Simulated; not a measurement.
The mean radii <r> (bohr) of the occupied orbitals of an atom or ion are listed with their occupations. Calculated with a radial shooting solver on a logarithmic mesh with Libxc functionals: scalar-relativistic Kohn-Sham, PBEsol, spin-polarised, spherical densities, finite nucleus; Fermi nuclear charge, rms radius of each element as measured or else 0.836 A^(1/3) + 0.57 fm.

| orbital | occ. | <r> |
|---|---|---|
| 1s up | 1 | 0.01529 |
| 1s down | 1 | 0.01529 |
| 2s up | 1 | 0.06392 |
| 2s down | 1 | 0.06389 |
| 2p up | 3 | 0.05835 |
| 2p down | 3 | 0.05832 |
| 3s up | 1 | 0.1574 |
| 3s down | 1 | 0.1575 |
| 3p up | 3 | 0.1574 |
| 3p down | 3 | 0.1576 |
| 3d up | 2 | 0.1402 |

Name the element and its charge. Open shells, if any, are filled with parallel spins first.

Answer. Z = 85, astatine, charge +65: At65+ in [Ar] 3d2. The 1s radius gives Z: for a bare nucleus <r> = (2 gamma + 1)/(2Z) with gamma = sqrt(1 - (Z/c)^2), 0.01511 bohr for Z = 85, and screening makes it slightly larger (0.01529 here). The occupations add up to 20, and the charge is Z minus that.

Run time: the run behind this needed 0.19 s of wall time on one thread (processor not recorded).
